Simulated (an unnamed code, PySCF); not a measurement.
Atom: iodine atom, I, net charge 0, doublet state.

Wanted: ionisation energy to the triplet, in eV. Conventions: def2 sets with scalar-relativistic core potentials past Kr; no spin-orbit coupling; each state is the SCF solution reached for its charge and spin; open shells spin-unrestricted; STO-3G and 3-21G all-electron and non-relativistic.

```
species            coefficient  E at B3LYP/STO-3G (unnamed code), Eh  E at M06-2X/def2-TZVPD (PySCF), Eh
-----------------  -----------  ------------------------------  ----------------------------------
charge 1, triplet           +1                     -6852.48260                          -297.23423
charge 0, doublet           -1                     -6852.80283                          -297.61191
```

 1 Eh = 27.2114 eV.

Task: Compute it at each level from the table.

Result: 
- B3LYP/STO-3G: the sum of coefficient times E is 0.32023 Eh, or 8.714 eV. Result: 8.71 eV.
- M06-2X/def2-TZVPD: the sum of coefficient times E is 0.37768 Eh, or 10.277 eV. Result: 10.28 eV.

The unnamed code is an electronic-structure program.
